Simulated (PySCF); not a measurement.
**(Z)-3-methyl-2-hexene, C7H14**

Geometry:
```tsv
atom	x (Å)	y (Å)	z (Å)
C1	-2.422	-0.748	0.547
C2	-1.823	0.589	0.255
C3	-0.637	0.841	-0.323
C4	-0.163	2.249	-0.535
C5	0.321	-0.237	-0.761
C6	1.331	-0.620	0.323
C7	2.342	-1.656	-0.140
H8	-2.565	-0.887	1.632
H9	-3.421	-0.845	0.088
H10	-1.803	-1.581	0.186
H11	-2.428	1.453	0.557
H12	-0.866	2.988	-0.123
H13	-0.030	2.462	-1.610
H14	0.820	2.414	-0.062
H15	-0.225	-1.141	-1.075
H16	0.871	0.110	-1.653
H17	0.780	-0.994	1.203
H18	1.859	0.287	0.666
H19	1.842	-2.584	-0.464
H20	2.931	-1.286	-0.994
H21	3.048	-1.922	0.662
```

The calculation used quadratic response CAM-B3LYP/aug-cc-pVDZ first hyperpolarisability, Taylor convention, gas phase in PySCF. Geometry: PBE0-D3(BJ)/def2-SVP.

Problem. Give the tensor of the second harmonic β(−2ω;ω,ω) at 1064 nm in the axes of these coordinates.

Solution. In au, Taylor convention; rows are the first index (the induced dipole):
|  | xx | yy | zz | xy | xz | yz |
| --- | --- | --- | --- | --- | --- | --- |
| x | +22.4 | +9.4 | -21.8 | +3.2 | +11.5 | +7.9 |
| y | +4.5 | -19.1 | -6.1 | +9.9 | +8.0 | +11.7 |
| z | +10.4 | +12.0 | +20.0 | +8.2 | -22.0 | -6.0 |

Norm of βᵢ = ⅓ Σⱼ (βᵢⱼⱼ + βⱼᵢⱼ + βⱼⱼᵢ): 49.1 au, hyper-Rayleigh value 24.3 au.

Run time: the PySCF run behind this (21 atoms in its input) took 83 s of wall time on one thread of Arm Neoverse V1, with a peak memory of 1.2 GiB. The host was shared, so the time is rough.
